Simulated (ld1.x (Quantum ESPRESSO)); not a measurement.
**americium (Am) TM semilocal: all-electron and pseudo phase curves**

```json
{
 "Element": "americium (Am)",
 "Generator": "ld1.x (Quantum ESPRESSO) 7.5",
 "Type": "norm-conserving Troullier–Martins (semilocal form)",
 "Functional": "PBE",
 "Relativity": "scalar-relativistic",
 "Frozen core": "[Xe] 4f14 5d10 6s2",
 "Valence charge": "15",
 "Reference configuration": "5f6.5 6p6 6d0.5 7s2 7p0",
 "Partial waves": "7s (bound): rc 3.00 bohr; 6d (bound): rc 3.80 bohr; 5f (bound): rc 1.15 bohr; 6p (bound): rc 2.00 bohr",
 "Local potential": "the p channel",
 "Core correction": "a·sin(br)/r model core inside 0.60 bohr"
}
```

The phase is arctan(r·u′/u) with u = r·R(r), unwrapped; energies in Ry, scanned from -4 to 5 Ry. A pole is an energy at which the radial function vanishes at the test radius. The pseudo phase is shifted by a multiple of π to meet the all-electron one at the reference energy, and phase errors are pseudo minus all-electron; the curves can meet again beyond the range given. Levels narrower than the energy grid can be missing from the lists of poles. Where the grid stepped over a known ghost or core level, its pole and its step of π were put in at the level’s energy.

| channel | radius (bohr) | reference energy (Ry) | poles, all-electron | poles, pseudo | unbroken range about the reference energy with phases within 0.05 rad | phase error 1 Ry above the reference energy (rad) |
| --- | --- | --- | --- | --- | --- | --- |
| s | 4.12 | -0.31 | -3.85, 0.35, 3.98 | 0.34, 2.75 | -3.9 to 1.0 | -0.017 |
| p | 4.12 | -1.77 | -1.76, 1.28 | -1.76, 1.24, 4.91 | below 2.3 | -0.001 |
| d | 4.12 | -0.12 | 0.15, 2.83 | 0.16, 2.79 | below 1.2 | +0.010 |
| f | 4.12 | -0.31 | -0.30, 1.93 | -0.30, 1.93 | the whole range | +0.001 |

Phases in the d channel:

| E (Ry) | all-electron | pseudo |
| --- | --- | --- |
| -4.00 | 1.448 | 1.448 |
| -3.52 | 1.440 | 1.440 |
| -3.04 | 1.429 | 1.429 |
| -2.56 | 1.416 | 1.416 |
| -2.08 | 1.398 | 1.398 |
| -1.60 | 1.371 | 1.371 |
| -1.12 | 1.325 | 1.325 |
| -0.64 | 1.209 | 1.210 |
| -0.16 | -0.464 | -0.464 |
| 0.32 | -1.680 | -1.678 |
| 0.80 | -1.946 | -1.938 |
| 1.28 | -3.256 | -3.201 |
| 1.76 | -4.432 | -4.429 |
| 2.24 | -4.618 | -4.620 |
| 2.72 | -4.699 | -4.704 |
| 3.20 | -4.757 | -4.766 |
| 3.68 | -4.820 | -4.841 |
| 4.16 | -4.931 | -5.012 |
| 4.64 | -5.410 | -6.504 |

Run time: the run behind this took 5 s of wall time on one thread (processor not recorded).
